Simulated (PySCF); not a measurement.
Species: C3H3Cl2FO.
Numbering: `[F:1][C:2]([Cl:3])([Cl:4])[C@@H:5]1[CH2:6][O:7]1`

Geometry (GFN2-xTB, Å), atoms numbered from 1 in this order:
```
atom  x, y, z in Å
F1    -1.8815   -0.6313   -1.2243
C2    -1.1808   -0.0516   -0.2245
Cl3   -1.4240    1.6990   -0.3237
Cl4   -1.8521   -0.6713    1.3117
C5     0.2802   -0.4400   -0.3202
C6     1.3035    0.2811    0.4390
O7     1.1517    0.4408   -0.9397
H8     0.4111   -1.4953   -0.5493
H9     2.1896   -0.2538    0.7591
H10    1.0113    1.1269    1.0493
```

NICS = −σ at a ghost point: NICS(0) at the centroid of the ring atoms, NICS(1) 1 Å to either side along the normal of their mean plane, zz for the tensor component along that normal. Level: GIAO PBE0/pcSseg-1 (PySCF, non-relativistic, gas phase) on the GFN2-xTB geometry, one conformer.

Ring bond lengths (Å), with Mayer bond orders in brackets: C5–C6 1.464 (1.01), C6–O7 1.396 (0.93), O7–C5 1.385 (0.95).

Problem. Give the NICS values of each ring in ppm.

Solution. 
| ring | type | NICS(0) | NICS(1), two faces | NICS(1)zz, two faces | rms pucker (Å) | centre to ring atoms, mean (Å) |
| --- | --- | --- | --- | --- | --- | --- |
| C5–C6–O7 | 3-membered ring with O; formal bonds all single | -47.4 | -6.4 / -8.2 | -23.6 / -25.8 | 0.00 | 0.82 |

Problem. What do they say, and how far can they be read as aromaticity?

Solution. 
- C5–C6–O7: mean NICS(1)zz -24.7 ppm, shielded. C5, C6 have four or more neighbours, and the NICS criterion for π rings isn't applied. NICS(0) lies 40 ppm below the mean NICS(1).

Time and hardware: the PBE0/pcSseg-1 NMR shielding run behind this (10 atoms in its input) needed 27 s (wall time) on one thread of Arm Neoverse N1, with a peak memory of 0.7 GiB. The machine was shared, so the time is rough.
